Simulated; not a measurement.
Reactions of CH8AlClSi2, SMILES `C[SiH2][SiH]([AlH2])Cl`.

Computed with an electronic-structure code on PBE0-D4/def2-TZVP structures; ΔE is electronic, products minus reactants. CCSD(T)/CBS adds triple-zeta CCSD(T) − MP2 to the extrapolated MP2 energy (def2 sets, frozen cores). This one scheme is used for every species. Double bonds are as drawn, so ΔE can hold a change between cis and trans. For Ge outer-core shells are correlated without core-valence functions, which leaves a few kJ/mol of doubt a bond. Scalar relativity is left out up to krypton. Each species was taken in one conformer, which may not be the lowest. Close contacts that the SMILES don't draw, and that count in the energies: S···Al 2.50 Å in `[AlH2][O]CS[SiH3]`.

Q: Order these by ΔE at CCSD(T)/CBS, lowest first. (Estimate.)
A. `C[SiH2][SiH]([AlH2])Cl` + `C=N` → `C=N[SiH2]C` + `[AlH2][SiH2]Cl`
B. `C[SiH2][SiH]([AlH2])Cl` + `OC(F)F` → `C[SiH2]OC(F)F` + `[AlH2][SiH2]Cl`
C. `C[SiH2][SiH]([AlH2])Cl` + `OCS[SiH3]` → `[AlH2][O]CS[SiH3]` + `C[SiH2][SiH2]Cl`
D. `C[SiH2][SiH]([AlH2])Cl` + `[SiH3]/C=C/[SiH3]` → `C[SiH2]/C=C/[SiH3]` + `[AlH2][SiH]([SiH3])Cl`
E. `C[SiH2][SiH]([AlH2])Cl` + `C#[C][GeH2][OH]` → `CC#[C][GeH2][OH]` + `[AlH2][SiH]([SiH3])Cl`
F. `C[SiH2][SiH]([AlH2])Cl` + `CSP` → `C[SiH]([AlH2])Cl` + `C[SiH2]SP`
G. `C[SiH2][SiH]([AlH2])Cl` + `CO[SiH2]Cl` → `C[SiH2]O[SiH2]Cl` + `C[SiH]([AlH2])Cl`

A: G (-205.4 kJ/mol), C (-155.7 kJ/mol), F (-110.5 kJ/mol), B (-79.0 kJ/mol), A (-31.6 kJ/mol), D (-3.7 kJ/mol), E (+10.8 kJ/mol).

Largest T1 diagnostic: 0.013, for `[AlH2][O]CS[SiH3]`.

Wall times of runs on species here (5 to 15 atoms): PBE0-D4/def2-TZVP relaxation (19 runs), 8.5 s to 3.2 min each on 2 to 4 threads, plus one NVIDIA H100 GPU for one of the runs; PBE0-D4/def2-TZVP vibrational analysis (15 runs), 11 s to 7.8 min each on 2 to 4 threads, plus one NVIDIA H100 GPU for one of the runs. They ran on various AMD EPYC, Arm Neoverse and Intel Xeon processors (where recorded). Some hosts and some GPUs were shared with other jobs. The program was a development build.
